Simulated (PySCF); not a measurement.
CH7AlP2. Atoms are numbered in the order given.

```xyz
11

Al     0.0070     0.3915     0.0000
C      0.0015     2.3460     0.0000
H      1.0388     2.7273     0.0000
H     -0.4926     2.7627     0.8933
H     -0.4926     2.7627    -0.8933
P     -0.1154    -0.7965     1.9868
H      0.8241     0.0290     2.6703
H      0.8303    -1.7910     1.6064
P     -0.1154    -0.7965    -1.9868
H      0.8303    -1.7910    -1.6064
H      0.8241     0.0290    -2.6703
```

Geometry optimised at ωB97X-D3(BJ)/def2-SVP. One conformer was computed; it need not be the lowest.

The numbers are results of PySCF with PBE/def2-TZVP, not measurements.

ESP charges are fitted to the potential on shells at 1.4 to 2.0 van der Waals radii. Atomic charges (e):

```tsv
atom	ESP fit	meta-Löwdin	IAO
Al1	0.58	0.60	0.69
C2	-0.49	-0.64	-0.80
H3	0.08	0.14	0.16
H4	0.12	0.13	0.16
H5	0.12	0.13	0.16
P6	-0.31	-0.25	-0.21
H7	0.05	0.04	0.01
H8	0.05	0.04	0.01
P9	-0.31	-0.25	-0.21
H10	0.05	0.04	0.01
H11	0.05	0.04	0.01
```
